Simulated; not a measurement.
Calculated with an electronic-structure code (gas phase, PBE0-D4/def2-TZVP geometries, no zero-point term in ΔE). CCSD(T)/CBS adds triple-zeta CCSD(T) − MP2 to the extrapolated MP2 energy (def2 sets, frozen cores). This one scheme is used for every species. Functionals use def2-TZVPP. For Ge outer-core shells are correlated without core-valence functions, which leaves a few kJ/mol of doubt a bond. Scalar relativity is left out up to krypton. Each species was taken in one conformer, which may not be the lowest.

Reaction (ligand exchange at the Si–N bond): `CC[N]([GeH3])[SiH2]Cl` + `N[SiH3]` → `[SiH3]N[SiH2]Cl` + `CC[NH][GeH3]`

Is it downhill or uphill in electronic energy at CCSD(T)/CBS, and by how much? (Estimate.)

Computed: Uphill: ΔE = +0.06 eV.

What do these levels give: revPBE-D4, BLYP-D4, BHLYP-D4, revPBE, LC-ωPBE, CCSD(T)/def2-SVP? (Estimate.)

Computed: revPBE-D4 0.06, BLYP-D4 0.06, BHLYP-D4 0.05, revPBE -0.07, LC-ωPBE -0.01, CCSD(T)/def2-SVP 0.05 eV.

What do rigid-rotor, harmonic-oscillator terms from PBE0-D4/def2-TZVP frequencies (298.15 K, 1 bar) make of the CCSD(T)/CBS value? (Best estimate.)

The program gave: ΔZPE = +0.02 eV, ΔH = +0.06 eV, ΔS = 5 J/(mol·K), ΔG = +0.05 eV. Modes under 50 cm⁻¹ make the entropy rough.

Largest T1 diagnostic among the species: 0.011.

The D4 term adds +0.11 eV with B3LYP and +0.06 eV with PBE0; it sums over pairs of atoms, weighted by their polarisabilities, and B3LYP, whose exchange is more repulsive, gets the larger term. Leaving LDA and LC-ωPBE aside and taking each functional with its dispersion term where it has one, the values, not all of them listed here, spread over 0.06 eV, from B2PLYP to BLYP-D4. LDA lies +0.09 eV from PBE without D4.

B3LYP here is the variant with VWN-RPA as its local correlation; programs differ in this.

Wall times of runs on species here (7 to 16 atoms): LC-wPBE/def2-TZVPP single point (3 runs), 0.7 to 4 s each on 2 to 4 threads, plus one NVIDIA H100 GPU for one of the runs; PBE0-D4/def2-TZVP vibrational analysis (4 runs), 15 s to 1.9 min each on 2 to 4 threads, plus one NVIDIA H100 GPU for 2 of the runs. They ran on AMD EPYC 7R13 or Arm Neoverse V2 (where recorded). Some hosts and some GPUs were shared, and the program was a development build.
